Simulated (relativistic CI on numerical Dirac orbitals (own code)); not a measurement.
Radial Dirac CI calculation of Pu VI: levels, rates and radial parameters.

Command:

```sh
python run_levels.py task.json out
```

Input:

```
atom Pu  Z=94  charge=5  electrons=89
nucleus A=244  rms_radius_fm=5.8948
hamiltonian dirac-coulomb  breit=on  qed=on  c_scale=1
orbitals kli  potential=per-configuration
slater_scale 0.85
correlation p86
mixing on
configurations
  [Rn] 5f3
  [Rn] 5f2 6d
  [Rn] 5f 6d2
  [Xe] 4f14 5d10 5f5 6s2 6p4
  [Xe] 4f14 5d10 5f3 6s2 6p5 6d
  [Rn] 5f2 7s
  [Rn] 5f2 5g
  [Xe] 4f14 5d10 5f3 6s2 6p5 7s
  [Rn] 5f 7s2
end
```

Hardware: one thread of Neoverse-V1, on a shared host. Rates were computed among at most 500 levels.

Problem. How large is the problem, and how long does it take?

Solution. 5977 determinants at the lowest M give 5977 levels; 86 SCF iterations in all; about 11 s of CPU and 0.29 GiB at the peak.
